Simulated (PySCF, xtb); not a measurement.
Al2(mu-Br)2(H)4 (Al2Br2H4), SMILES [AlH2][Br].[AlH2][Br] (of the two monomers; the molecule is their bridged dimer), neutral, multiplicity 1.

Harmonic wavenumbers (cm⁻¹) from GFN2-xTB in xtb at its own minimum, in rising order: 27, 94, 193, 272, 292, 307, 379, 397, 414, 419, 491, 657, 700, 724, 1830, 1831, 1855, 1864.

**Question.** What does PBE0-D3(BJ)/def2-SVP in PySCF give at its own minimum? (An estimate is asked for; the answer gives what the named calculation found.)

**Answer.** 19, 131, 219, 285, 297, 298, 428, 442, 443, 458, 599, 698, 724, 743, 1968, 1972, 1990, 1992. Paired by order, the mean absolute difference is 55 cm⁻¹ and the zero-point energies are 18.2 and 19.6 kcal/mol.
